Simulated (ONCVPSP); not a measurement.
Cu: ONCV pseudisation with PBE, scalar-relativistic reference atom.

The input file (ONCVPSP 4.0.1):

```
# ATOM AND REFERENCE CONFIGURATION
# atsym  z   nc   nv     iexc    psfile
  Cu 29.00    4    2        4      upf
#
#   n    l    f
    1    0    2.00
    2    0    2.00
    2    1    6.00
    3    0    2.00
    3    1    6.00
    3    2    9.00
#
# PSEUDOPOTENTIAL AND OPTIMIZATION
# lmax
    2
#
#   l,   rc,      ep,       ncon, nbas, qcut
    0    1.50    0.02    5    8    4.30
    1    0.80    0.00    4    7    9.00
    2    1.60    0.00    4    8    9.60
#
# LOCAL POTENTIAL
# lloc, lpopt,  rc(5),   dvloc0
    4    5    0.60    2.00
#
# VANDERBILT-KLEINMAN-BYLANDER PROJECTORs
# l, nproj, debl
    0    3    1.30
    1    2    1.10
    2    2    3.40
#
# MODEL CORE CHARGE
# icmod, fcfact, rcfact
    3    4.75    1.10
#
# LOG DERIVATIVE ANALYSIS
# epsh1, epsh2, depsh
   -5.00    5.00    0.04
#
# OUTPUT GRID
# rlmax, drl
    6.00    0.01
#
# TEST CONFIGURATIONS
# ncnf
    4
# nvcnf
#   n    l    f
    3
    3    1    6.00
    3    2   10.00
    4    0    1.00
#
    2
    3    1    6.00
    3    2   10.00
#
    2
    3    1    6.00
    3    2    8.00
#
    3
    3    1    5.00
    3    2   10.00
    4    0    1.00
#
```

Command:

```bash
oncvpsp.x < Cu.dat > Cu.out
```

Output (shortened: citation, most of the input echo, consistency checks and plot data are left out):

```
[... start of the log left out ...]

Reference configufation results
  iterations    24
  all-electron total energy (Ha)   -1.65376575D+03

Begin loop to  construct optimized pseudo wave functions
and semi-local pseudopoentials for all angular momenta

WARNING wellstate: moderately localized bound state found for n= 4 l=  0
WARNING scattering state with energy  0.05000000
WARNING will be used for the first projector

   Wellstate for l =  0  n =  5
     eigenvalue =   0.0500
     asymptotic potential =   0.5500
     half-point radius =  3.7277

   Wellstate for l =  0  n =  6
     eigenvalue =   1.3500
     asymptotic potential =   1.8500
     half-point radius =  3.7337

   Wellstate for l =  0  n =  6
     eigenvalue =   2.6500
     asymptotic potential =   3.1500
     half-point radius =  2.8833

Calculating optimized projector #   1

 for l=   0

    Fraction of norm inside rc  0.077281
    Optimizing pswf for qcut=   4.31 a_B^-1,  ecut=   9.29 Ha
    Residual kinetic energy error=  9.60D-03 Ha
 ERROR pspot:  first pseudo wave function has node,          program will stop
 ERROR pspot: try changing psp parameters for this l
```

The run stopped because the optimised pseudo-wave of the first projector has a node, so the radial equation cannot be inverted for a potential.

The run took about 0.25 s on one core of a shared server CPU.
